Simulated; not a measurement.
Coulomb parameter of the 6d shell of the seaborgium ion Sg+ in the model configuration [Rn] 5f14 6d4 7s1, as a second difference U = [E(n + 0.5) + E(n - 0.5) - 2 E(n)] / (0.5)^2 with all orbitals relaxed. "Bare": the charge of the atom changes with n. "Screened": the 7s shell takes up the change at fixed total charge, which measures U(6d,6d) + U(7s,7s) - 2 U(6d,7s). Method: scalar-relativistic Kohn-Sham, BLYP, spin-unpolarised, spherical densities, point nucleus; computed with a radial shooting solver on a logarithmic mesh with Libxc functionals.

| case | configuration | E - E(n) (eV) |
|---|---|---|
| start | [Rn] 5f14 6d4 7s1 | 0.000 |
| bare +0.5 | [Rn] 5f14 6d4.5 7s1 | -4.347 |
| bare -0.5 | [Rn] 5f14 6d3.5 7s1 | 6.493 |
| screened +0.5 | [Rn] 5f14 6d4.5 7s0.5 | 1.445 |
| screened -0.5 | [Rn] 5f14 6d3.5 7s1.5 | -1.366 |

U(bare) = 8.585 eV, U(screened by 7s) = 0.317 eV, against the Slater integral F0(6d,6d) = 11.127 eV with frozen orbitals.

Time and hardware: 5 timed runs behind this took 0.36 to 0.37 s of wall time each (median 0.37 s), on one thread (processor not recorded).
